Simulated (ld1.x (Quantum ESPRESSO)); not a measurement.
# PBEsol ultrasoft dataset for Al (Z = 13), non-relativistic all-electron reference.

The input file (ld1.x (Quantum ESPRESSO) 7.5):

```
&input
   title='Al', zed=13., rel=0, dft='PBESOL', iswitch=3,
   config='[Ne] 3s2 3p1 3d-2',
   nld=3, rlderiv=2.60, eminld=-3.0, emaxld=5.0, deld=0.02
 /
 &inputp
   pseudotype=3, tm=.true., lloc=-1, rcloc=2.05,
   nlcc=.false.,
   which_augfun='PSQ', rmatch_augfun_nc=.true.,
   file_pseudopw='Al.UPF', file_wfcaegen='ae.wfc', file_wfcncgen='nc.wfc', file_beta='beta', file_chi='chi', file_wfcusgen='us.wfc'
 /
6
3S  1  0   2.00   0.00  2.00  2.40  0.0
3S  1  0   0.00   1.15  2.00  2.40  0.0
3P  2  1   1.00   0.00  1.75  2.40  0.0
3P  2  1   0.00   0.35  1.75  2.40  0.0
3D  3  2  -2.00  -0.15  1.50  1.85  0.0
3D  3  2  -2.00   0.45  1.50  1.85  0.0
 &test
   configts(1)='3s2 3p1'
 /
```

Command:

```bash
ld1.x < Al.in > Al.out
```

The program printed (shortened: banner, matrices, multipoles, cross overlaps and the repeated all-electron block are left out):

```
Program LD1 v.7.5
     --------------------------- All-electron run ----------------------------

     Al

     atomic number is 13.00
     dft =PBESOL   lsd =0 sic =0 latt =0  beta=0.20 tr2=1.0E-14
     Exchange-correlation= PBESOL
                           (   1   4  10   8   0   0   0)
     mesh =1135 r(mesh) = 100.48924 a.u. xmin = -7.00 dx = 0.01250
     1 Ry =  13.60569312 eV

     n l     nl                  e(Ry)          e(Ha)          e(eV)
     1 0     1S 1( 2.00)      -110.5703       -55.2852     -1504.3859
     2 0     2S 1( 2.00)        -7.8938        -3.9469      -107.4010
     2 1     2P 1( 6.00)        -5.1140        -2.5570       -69.5796
     3 0     3S 1( 2.00)        -0.5654        -0.2827        -7.6923
     3 1     3P 1( 1.00)        -0.1982        -0.0991        -2.6973

     final scf error:  3.3E-15 reached in  28 iterations

     Etot =    -483.478034 Ry,    -241.739017 Ha,   -6578.053757 eV

     Ekin =     482.573675 Ry,     241.286838 Ha,    6565.749333 eV
     Encl =   -1155.683242 Ry,    -577.841621 Ha,  -15723.871532 eV
     Eh   =     225.401557 Ry,     112.700778 Ha,    3066.744412 eV
     Exc  =     -35.770024 Ry,     -17.885012 Ha,    -486.675971 eV

     normalization and overlap integrals

     s(1S/1S) =  1.000000  <r> =   0.1207  <r2> =    0.0196  r(max) =   0.0789
     s(2S/2S) =  1.000000  <r> =   0.6288  <r2> =    0.4742  r(max) =   0.5016
     s(2P/2P) =  1.000000  <r> =   0.6043  <r2> =    0.4644  r(max) =   0.4317
     s(3S/3S) =  1.000000  <r> =   2.5520  <r2> =    7.6054  r(max) =   2.0856
     s(3P/3P) =  1.000000  <r> =   3.4317  <r2> =   14.1890  r(max) =   2.6447

     ------------------------ End of All-electron run ------------------------

     --------------------- Generating US pseudopotential ---------------------

      Generating local potential from pseudized AE potential:
      Matching radius rcloc =   2.0500

      Local pseudo, rcloc= 2.034 Estimated cut-off energy=     5.74 Ry
      Wfc-us  3S rcutus= 2.423  Estimated cut-off energy=     7.89 Ry
      Wfc-us  3S rcutus= 2.423  Estimated cut-off energy=    13.35 Ry
      Wfc-us  3P rcutus= 2.423  Estimated cut-off energy=    12.58 Ry
      Wfc-us  3P rcutus= 2.423  Estimated cut-off energy=    13.61 Ry
      Wfc-us  3D rcutus= 1.841  Estimated cut-off energy=    30.50 Ry
      Wfc-us  3D rcutus= 1.841  Estimated cut-off energy=    31.16 Ry

     Q pseudized with Bessel functions
     Expected ecutrho=     168.5569 due to l1=  2   l2=  2

     ------------------- End of pseudopotential generation -------------------

     Computing logarithmic derivative in   2.59561
     Message from routine run_pseudo:
     Warning: convergence not achieved
     Computing logarithmic derivative in   2.59561
     Computing the partial wave expansion
     R is outside the sphere for l=    0 j= 0.00
     R is outside the sphere for l=    0 j= 0.00
     R is outside the sphere for l=    1 j= 0.00
     R is outside the sphere for l=    1 j= 0.00
     R is outside the sphere for l=    2 j= 0.00
     R is outside the sphere for l=    2 j= 0.00

     ---------------------- Testing the pseudopotential ----------------------

     Al

     atomic number is 13.00   valence charge is  3.00
     dft =PBESOL   lsd =0 sic =0 latt =0  beta=0.20 tr2=1.0E-14
     mesh =1135 r(mesh) = 100.48924 xmin = -7.00 dx = 0.01250

     n l     nl             e AE (Ry)        e PS (Ry)    De AE-PS (Ry)
     1 0     3S   1( 2.00)       -0.56537       -0.56537        0.00000
     2 1     3P   1( 1.00)       -0.19825       -0.19825        0.00000

     eps = 1.5E-13  iter =201

     Etot =    -483.478034 Ry,    -241.739017 Ha,   -6578.053757 eV
     Etotps =    -3.860418 Ry,      -1.930209 Ha,     -52.523656 eV

     Ekin =       1.346441 Ry,       0.673221 Ha,      18.319267 eV
     Encl =      -7.545354 Ry,      -3.772677 Ha,    -102.659776 eV
     Ehrt =       2.880294 Ry,       1.440147 Ha,      39.188394 eV
     Ecxc =      -1.172193 Ry,      -0.586096 Ha,     -15.948496 eV
     Epseu=       0.630395 Ry,       0.315197 Ha,       8.576955 eV

     ---------------------- End of pseudopotential test ----------------------
```

Generation and configuration tests took about 3.3 s on one core of a shared server CPU.
